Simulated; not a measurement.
The numbers below are computed, except where a source is named.
Problem. Coherent X-ray form factor from a spherical all-electron density. Level of theory: scalar-relativistic Kohn-Sham, PBEsol, spin-polarised, spherical densities, finite nucleus; Fermi nuclear charge, rms radius of each element as measured or else 0.836 A^(1/3) + 0.57 fm (a radial shooting solver on a logarithmic mesh with Libxc functionals).

sin(theta)/lambda (1/angstrom),f0 (electrons)
0.05,70.695
0.1,69.798
0.15,68.360
0.2,66.457
0.25,64.186
0.3,61.650
0.4,56.187
0.5,50.748
0.6,45.745
0.8,37.503
1,31.209
1.25,25.174
1.5,20.749
2,15.639

The species is in the configuration that NIST lists as its ground one. Which atom or ion scatters so?

Solution. The polonium ion Po13+, [Xe] 4f14 5d3. Extrapolating in s^2 from the first two rows gives f0(0) = 71.0, near the electron count 71; among species with that count, the fall with angle is slower the higher Z, and the table is that of Z = 84.

Cost: the run behind this took 0.3 s of wall time on one thread (processor not recorded).
